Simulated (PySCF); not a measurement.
# A small calculation by hand: oscillator strength and radiative lifetime

Al(H)2(Me)(NH3) (CH₈AlN), SMILES N.[CH3][AlH2] (of its parts, which are bonded in the computed structure), neutral, multiplicity 1.

Geometry optimised at TPSSh-D3(BJ)/def2-SVP.

TDA-LC-ωPBE/def2-SVPD in PySCF puts the first singlet state with f over 0.02 at 6.93 eV (vertical), with the transition dipole (0.000, 0.000, 0.447) in atomic units.

Question: Find the oscillator strength, the wavelength and the radiative lifetime that this transition would have in vacuum if emission retraced absorption.

Answer: 
|μ|² = 0.1998 au, so |μ| = 1.14 D. ΔE = 6.93/27.211 = 0.2547 hartree. f = (2/3) ΔE |μ|² = 0.034 (the program prints 0.034).
λ = 1239.84/6.93 = 179 nm; ν = 55894 cm⁻¹.
Einstein's coefficient A = 0.6670 ν² f s⁻¹ (ν in cm⁻¹) = 7.1e7 s⁻¹, so τ = 1/A = 14 ns. This state is S1. The figure is the radiative limit of this one transition; relaxation, internal conversion, crossing to triplets and a medium change what is measured.
